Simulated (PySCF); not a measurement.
Al2F6, neutral, multiplicity 1. Atoms are numbered in the order given.

```xyz
8

Al     0.0000     0.0000     1.3856
Al     0.0000     0.0000    -1.3856
F     -1.1726     0.0000     0.0000
F      0.0000    -1.4562     2.1496
F      0.0000     1.4562     2.1496
F      1.1726     0.0000     0.0000
F      0.0000    -1.4562    -2.1496
F      0.0000     1.4562    -2.1496
```

The structure is a stationary point at r2SCAN-D4/def2-SVP. The isomer is the one that the SMILES or the coordinates give; other isomers of the formula were not compared.

The numbers are results of TDA-LC-ωPBE/def2-SVPD in PySCF 2.14.0, not measurements.

Vertical excitations. The molecule is in vacuum. State labels are in the subgroup D2h.

```tsv
state	symmetry	energy (eV)	λ (nm)	f	main pairs
S1	B2u	9.99	124	0.035	HOMO→LUMO 62 %, HOMO−1→LUMO+1 16 %
S2	B3g	10.02	124	0.000	HOMO−1→LUMO 60 %, HOMO→LUMO+1 18 %
S3	B1g	10.10	123	0.000	HOMO−2→LUMO 61 %, HOMO−3→LUMO+1 17 %
S4	Au	10.16	122	0.000	HOMO−3→LUMO 58 %, HOMO−2→LUMO+1 19 %
S5	B2g	10.41	119	0.000	HOMO−4→LUMO 63 %, HOMO−6→LUMO+1 15 %
S6	B1u	10.51	118	0.260	HOMO−5→LUMO 60 %, HOMO−7→LUMO+1 17 %
S7	Ag	10.59	117	0.000	HOMO−7→LUMO 59 %, HOMO−5→LUMO+1 19 %
S8	B3u	10.61	117	0.275	HOMO−6→LUMO 58 %, HOMO−4→LUMO+1 19 %
S9	B2u	11.31	110	0.234	HOMO−8→LUMO 61 %, HOMO−9→LUMO+1 16 %
S10	B3g	11.36	109	0.000	HOMO−9→LUMO 55 %, HOMO−8→LUMO+1 19 %
T1	B2u	9.60	129	0	HOMO→LUMO 56 %, HOMO−1→LUMO+1 18 %, HOMO−1→LUMO+7 9 %, HOMO→LUMO+3 9 %
T2	B3g	9.63	129	0	HOMO−1→LUMO 55 %, HOMO→LUMO+1 19 %, HOMO→LUMO+7 9 %, HOMO−1→LUMO+3 8 %
T3	B1g	9.72	128	0	HOMO−2→LUMO 56 %, HOMO−3→LUMO+1 17 %, HOMO−3→LUMO+7 9 %, HOMO−2→LUMO+3 9 %
T4	Au	9.77	127	0	HOMO−3→LUMO 54 %, HOMO−2→LUMO+1 19 %, HOMO−2→LUMO+7 9 %, HOMO−3→LUMO+3 8 %
```
Triplets are in the Tamm–Dancoff approximation.
